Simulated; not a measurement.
Consider the isomerisation: `FCC#CC(F)F` → `FC1=CCC1(F)F`.

Computed with an electronic-structure code on PBE0-D4/def2-TZVP structures; ΔE is electronic, products minus reactants. CCSD(T)/CBS adds triple-zeta CCSD(T) − MP2 to the extrapolated MP2 energy (def2 sets, frozen cores). DFT in def2-TZVPP. B3LYP here is the variant with VWN-RPA as its local correlation; programs differ in this.

CCSD(T)/CBS gives -59.9 kJ/mol.

Question: Another level gave -76.1 kJ/mol. Which?
A. r2SCAN0-D4/def2-TZVPP
B. LDA (SPW92)/def2-TZVPP
C. CAM-B3LYP/def2-TZVPP
D. B3LYP/def2-TZVPP

Answer: A. r2SCAN0-D4 -76.1, B3LYP -44.4, CAM-B3LYP -54.9, LDA (SPW92) -100.7 kJ/mol.

Largest T1 diagnostic among the species: 0.012.

From BLYP to BHLYP (50 % exact exchange), in def2-TZVPP and without D4, ΔE moves by −17.3 kJ/mol. The D4 term adds −6.0 kJ/mol with B3LYP and −2.9 kJ/mol with PBE0; it sums over pairs of atoms, weighted by their polarisabilities, and B3LYP, whose exchange is more repulsive, gets the larger term.

CCSD(T)/CBS has its own doubt, a few kJ/mol and more with outer-core shells, so smaller differences from it don't rank the levels.

Wall-clock times of runs on species here (10 atoms): PBE0-D4/def2-TZVPP single point (2 runs), 2.8 to 3 s each; CCSD(T)/def2-TZVPP single point (2 runs), 5.6 to 5.7 min each. They ran on 4 threads of Arm Neoverse V1 or Arm Neoverse V2. The hosts were shared, and the program was a development build.
